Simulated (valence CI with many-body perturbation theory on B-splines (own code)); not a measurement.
Th LXX: calculated level list

Computed by relativistic CI+MBPT: three valence electrons over a frozen Dirac-Fock core [Ar], a basis of 7 s, 7 p, 8 d, 6 f, 4 g, 1 h functions for each j, with the one-electron correlation potential Σ1 (screened to all orders), the two-electron term Σ2, the three-electron term Σ3, Breit, model QED; selected single and double excitations, second order for the rest, scaled by the run's own slope (own B-spline code, finite nucleus).

The last digits are not significant, and no measured levels were compared; by estimate large intervals hold to a few tenths of a per cent, small ones and those within an open d or f shell to about a per cent. The list stops below the first excitations out of the core. Only levels of the ground parity were solved; by the run's estimate the other parity begins above the list, which can be wrong where configurations are misplaced.

Levels 1 to 7 of 7, with energies above the lowest level, (3d3/2^3) J=3/2. "Leading %" is the weight of the configuration and term that name the level; weights of strongly mixed levels are sums over their largest components and can fall short, so below about 35 % the name and the second component can differ from the true leading terms, or belong to a minority configuration. In the jj column 3d3/2^4 stands for four electrons in 3d with j = 3/2. Lifetimes count E1, E2, E3, M1 and M2 decay at the calculated energies, and are blank where another channel may lead or the interval is too uncertain; long ones can be off by a factor of two.

```tsv
No.	Configuration	Term	J	E (cm⁻¹)	Leading %	Leading jj	Lifetime
1	3d3	2D	3/2	0	43	3d3/2^3 (100 %)	
2	3d3	4F	5/2	1410500	78	3d3/2^2 3d5/2 (100 %)	16.7 ns
3	3d3	4P	3/2	1472400	38	3d3/2^2 3d5/2 (100 %)	21.4 ns
4	3d3	2H	9/2	1501600	50	3d3/2^2 3d5/2 (100 %)	
5	3d3	2G	7/2	1513600	51	3d3/2^2 3d5/2 (99 %)	36.2 μs
6	3d3	4P	1/2	1528400	55	3d3/2^2 3d5/2 (100 %)	58.3 ns
7	3d3	2D	5/2	1787400	52	3d3/2^2 3d5/2 (99 %)	273 ns
```

The ionisation energy to 3d2 3F_2 of the next ion comes out as 8354.7 eV (NIST: 8350 ± 50 eV (theoretical)). All 7 levels together are meant to be complete up to 2439100 cm⁻¹.

Cost: the run behind this needed 14 s of wall time on one thread of Arm Neoverse V2. The host was shared, so the time is rough.
